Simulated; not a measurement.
Total energies of Ta(CH2)Cl3 (CH2Cl3Ta) from the program at r2SCAN-D4/def2-TZVP, gas phase (1 Eh = 27.2114 eV = 2625.5 kJ/mol). The reference geometry is relaxed at r2SCAN-D4/def2-SVP.

Cartesian coordinates in Å:
```
Ta 0.697 -0.181 -0.086
C -1.107 0.430 0.065
H -1.886 0.176 -0.672
H -1.473 1.000 0.935
Cl 1.963 1.292 1.134
Cl 1.076 -0.469 -2.329
Cl 0.730 -2.249 0.954
```

```json
{"state": "charge 0 singlet", "geometry": "reference", "energy (Eh)": "-1477.08689"}
{"state": "charge 1 doublet", "geometry": "reference", "energy (Eh)": "-1476.77128"}
{"state": "free Ta atom (quartet)", "geometry": "–", "energy (Eh)": "-56.85872"}
{"state": "free C atom (triplet)", "geometry": "–", "energy (Eh)": "-37.83292"}
{"state": "free H atom (doublet)", "geometry": "–", "energy (Eh)": "-0.49993"}
{"state": "free Cl atom (doublet)", "geometry": "–", "energy (Eh)": "-460.11688"}
```

In the def2 sets Ta takes a core potential; there is no spin–orbit coupling.

**Question.** Work out the vertical ionisation energy to the doublet.

**Answer.** E(charge 1 doublet) − E(charge 0 singlet) = -1476.77128 − (-1477.08689) = 0.31561 Eh = 8.59 eV. For comparison, −ε of the highest occupied level is 6.06 eV at this level, 2.53 eV less.

**Question.** What is the binding energy per atom against free atoms?

**Answer.** Atoms: 1 × (-56.85872) + 1 × (-37.83292) + 2 × (-0.49993) + 3 × (-460.11688) = -1476.04214 Eh. Binding: -1476.04214 − (-1477.08689) = 1.04475 Eh = 28.43 eV, or 4.06 eV for each of 7 atoms (no zero-point energy, no counterpoise term).

The restricted singlet is unstable towards broken spin symmetry in Hartree–Fock (as tested in another run); at r2SCAN-D4/def2-TZVP this wasn't settled.

Of two timed runs behind this (r2SCAN-D4/def2-TZVP single point; inputs of 7 atoms), the shorter needed 6.5 s of wall time and the longer 12 s, on 4 threads of Arm Neoverse V1. Launch command: `dft run in.yaml --threads 4 --pin off --events-out ev --progress --plain --max-ram 3916MiB`. The hosts were shared, and the program was a development build.
